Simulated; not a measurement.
Ionisation of the dubnium ion Db+, [Rn] 5f14 6d2 7s2, to [Rn] 5f14 6d2 7s1 as the strength of local exchange is varied. Method: scalar-relativistic Kohn-Sham, Slater X-alpha exchange (alpha = 2/3 is LDA exchange), no correlation, spin-polarised, spherical densities, finite nucleus; open shells are filled with parallel spins first (spin-orbit coupling, left out, can overturn this in heavy ions); Fermi nuclear charge, rms radius 5.96 fm (estimated from 0.836 A^(1/3) + 0.57 fm); computed with a radial shooting solver on a logarithmic mesh with Libxc functionals.

alpha	E(Db+) (hartree)	exchange (hartree)	IE (eV)	-e of the level emptied (eV)	<r> of it (bohr)
0.667	-39418.2141	-573.4206	14.888	11.790 (7s)	2.964
0.741	-39482.5792	-638.1266	15.369	12.303 (7s)	2.929
0.839	-39567.9889	-724.1516	16.023	13.007 (7s)	2.882
0.868	-39593.3001	-749.6807	16.220	13.220 (7s)	2.869
0.896	-39617.7546	-774.3609	16.412	13.428 (7s)	2.856

NIST Atomic Spectra Database: 14 +/- 1.6 eV (theoretical). The central value is not met in this range of alpha. Open shells are spherical and high-spin; term and fine-structure splittings are not resolved. Spin-orbit splitting is averaged out at the scalar-relativistic level.

Cost: 10 timed runs behind this needed 0.37 to 0.38 s of wall time each (median 0.37 s), on one thread (processor not recorded).
